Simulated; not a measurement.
The numbers below are computed, except where a source is named.
Minus the highest occupied eigenvalue as an estimate of the ionisation energy, Po40+ to Po59+. The LB94 potential has the -1/r tail that LDA and GGA lack but no energy functional. Code: a radial shooting solver on a logarithmic mesh with Libxc functionals. Model: scalar-relativistic Kohn-Sham, LB94 model potential, spin-polarised, spherical densities, finite nucleus; open shells are filled with parallel spins first (spin-orbit coupling, left out, can overturn this in heavy ions); Fermi nuclear charge, rms radius 5.5628 fm.

species      configuration     HOMO  -e(HOMO) (eV)  <r> (bohr)  IE, NIST (eV)       kind
Po40+             [Kr] 4d8  4d down         2000.0       0.362           1986     theory
Po41+             [Kr] 4d7  4d down         2062.8       0.359           2052     theory
Po42+             [Kr] 4d6  4d down         2126.2       0.357           2115     theory
Po43+             [Kr] 4d5    4d up         2199.1       0.355           2177     theory
Po44+             [Kr] 4d4    4d up         2263.9       0.352           2281     theory
Po45+             [Kr] 4d3    4d up         2329.3       0.350           2345     theory
Po46+             [Kr] 4d2    4d up         2395.2       0.348           2414     theory
Po47+             [Kr] 4d1    4d up         2461.8       0.345           2480     theory
Po48+                 [Kr]       4p         2796.2       0.347           2740     theory
Po49+    [Ar] 3d10 4s2 4p5  4p down         2863.2       0.345           2803     theory
Po50+    [Ar] 3d10 4s2 4p4  4p down         2930.8       0.343           2873     theory
Po51+    [Ar] 3d10 4s2 4p3    4p up         3004.6       0.342           2938     theory
Po52+    [Ar] 3d10 4s2 4p2    4p up         3073.0       0.340           3194     theory
Po53+    [Ar] 3d10 4s2 4p1    4p up         3142.0       0.338           3268     theory
Po54+        [Ar] 3d10 4s2       4s         3481.9       0.326           3450     theory
Po55+        [Ar] 3d10 4s1    4s up         3555.9       0.324           3524  semi-emp.
Po56+            [Ar] 3d10       3d         5817.0       0.150           5785     theory
Po57+             [Ar] 3d9  3d down         5967.9       0.149           5930     theory
Po58+             [Ar] 3d8  3d down         6120.0       0.148           6084     theory
Po59+             [Ar] 3d7  3d down         6273.1       0.147           6248     theory

Reference values: NIST Atomic Spectra Database (exp. = measured, semi-emp. = semi-empirical, theory = theoretical value adopted there). Open shells are spherical and high-spin; term and fine-structure splittings are not resolved. Spin-orbit splitting is averaged out at the scalar-relativistic level.

Timing: 20 timed runs behind this needed 0.1 to 0.16 s of wall time each (median 0.13 s), on one thread (processor not recorded).
